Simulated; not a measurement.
Reaction (hydrogenolysis of a Te–C bond): `NC#C[TeH]` + H₂ → H₂Te + `C#CN`

Program: an electronic-structure code. Geometries: PBE0-D4/def2-TZVP. ΔE: electronic, gas phase. CCSD(T)/CBS is the MP2 limit (def2-TZVPP, def2-QZVPP) plus CCSD(T) − MP2 in def2-TZVPP, frozen cores. This one scheme is used for every species. DFT in def2-TZVPP. Elements past krypton have def2 core potentials. For Te outer-core shells are correlated without core-valence functions, which leaves a few kJ/mol of doubt a bond. One conformer a species, not always the lowest.

**Question.** Is it downhill or uphill in electronic energy at CCSD(T)/CBS, and by how much? (An estimate is asked.)

**Answer.** Computed: Downhill: ΔE = -35.4 kJ/mol.

**Question.** What do these levels give: BLYP-D4, r2SCANh-D4, BHLYP-D4, ωB97M-V, PBE, LC-ωPBE? (Estimate.)

**Answer.** The calculation gave: BLYP-D4 -29.4, r2SCANh-D4 -34.4, BHLYP-D4 -42.6, ωB97M-V -40.6, PBE -32.8, LC-ωPBE -43.0 kJ/mol.

Largest T1 diagnostic among the species: 0.013.

From BLYP to BHLYP (50 % exact exchange), in def2-TZVPP and without D4, ΔE moves by −11.1 kJ/mol. In def2-TZVPP, CCSD(T) changes the Hartree–Fock value by +24.4 kJ/mol (the triples alone add +6.6 kJ/mol) and MP2 changes it by +34.9 kJ/mol.

Wall times of runs on species here (2 to 7 atoms): BLYP-D4/def2-TZVPP single point (4 runs), 0.1 to 2.5 s each; B97M-V/def2-TZVPP single point (4 runs), 0.15 to 9 s each; PBE0-D4/def2-TZVP relaxation (4 runs), 0.15 to 30 s each; MP2/def2-QZVPP single point, 17 s. They ran on 2 threads of Arm Neoverse V1 (where recorded). Some hosts were shared with other jobs. The program was a development build.
